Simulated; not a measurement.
Question: Predict a relaxed structure of TaCp2(NCO)2 (C₁₂H₁₀N₂O₂Ta), charge 0, doublet, at PBE-D4/def2-SVP.

Answer: 
```xyz
27

Ta   -0.033    0.058    0.024
C     0.830   -2.025    0.835
C    -0.405   -1.781    1.521
C    -0.194   -0.647    2.377
C     1.142   -0.201    2.212
C     1.783   -1.030    1.244
H     1.028   -2.869    0.166
H    -1.323   -2.374    1.450
H    -0.951   -0.173    3.011
H     1.582    0.681    2.688
H     2.822   -0.942    0.904
C     0.649   -1.142   -1.932
C     1.152    0.195   -2.061
C     0.016    1.058   -2.230
C    -1.159    0.267   -2.194
C    -0.787   -1.096   -1.988
H     1.262   -2.046   -1.871
H     2.204    0.501   -2.082
H     0.049    2.149   -2.317
H    -2.185    0.648   -2.239
H    -1.471   -1.950   -1.924
N    -1.916    0.710    0.511
C    -2.994    1.164    0.826
O    -4.066    1.589    1.131
N     0.635    1.954    0.429
C     0.984    3.093    0.648
O     1.343    4.211    0.862
```
The metal has 12 neighbours: C 2.40 Å, C 2.40 Å, C 2.46 Å, C 2.50 Å, C 2.44 Å, C 2.39 Å, C 2.40 Å, C 2.47 Å, C 2.50 Å, C 2.44 Å, N 2.05 Å, N 2.05 Å. This is one stationary point.

In the def2 sets Ta takes a core potential; there is no spin–orbit coupling. The relaxation made no stability test and no search for a lower SCF solution. No other spin state of charge 0 was run.

Timing: the PBE-D4/def2-SVP relaxation behind this (27 atoms in its input) needed 76 s of wall time on one NVIDIA H100 GPU, with 2 threads of AMD EPYC 7R13. The command was `dft run in.yaml --threads 2 --pin off --events-out ev --progress --plain --max-ram 22528MiB --backend cuda --devices 0, --max-vram 18GiB`. The host and GPU were shared, so the time is rough. The program was a development build.
